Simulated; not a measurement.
The uranium ion U71+, 21 electrons, occupied as [Ar] 3d3 (the NIST ground configuration).

Method: non-relativistic Kohn-Sham, LDA (Slater exchange, Perdew-Wang correlation), spin-unpolarised, spherical densities, point nucleus; relativity is left out, which matters for an element this heavy; computed with a radial shooting solver on a logarithmic mesh with Libxc functionals.

Energy parts (eV):
| part | energy |
|---|---|
| total | -545671.54 |
| kinetic | 545610.22 |
| electron-nucleus | -1144563.37 |
| Hartree | 59137.79 |
| exchange-correlation | -5856.19 |

Orbitals (lengths in bohr, moments of r in powers of bohr; <r^-3> diverges for s and p1/2; r(max) is where P^2 peaks):
orbital  occ.  eigenvalue (eV)      <r^2>   r(max)  <r^-3>
1s          2        -105945.0  0.0003611  0.01092       -
2s          2        -22792.39   0.005457  0.05887       -
2p          6        -22280.84   0.004000  0.04553   28480
3s          2        -9119.011    0.02984   0.1543       -
3p          6        -8904.266    0.02685   0.1439    7321
3d          3        -8547.323    0.01975   0.1109    1345

The highest occupied level is 3d at -8547.3 eV. For comparison, the ionisation energy in NIST's Atomic Spectra Database is 8830 eV (theoretical). In exact Kohn-Sham theory the highest level is minus the ionisation energy; the functional's error, spin-orbit coupling or QED terms that a run lacks, the filling of open shells and the uncertainty of a tabulated value can all part the two.

Beside tabulated values, note that spin-unpolarised runs miss the spin-polarisation part of the exchange energy of open shells.

Run time: the calculation behind this took 0.06 s of wall time on one thread (processor not recorded).
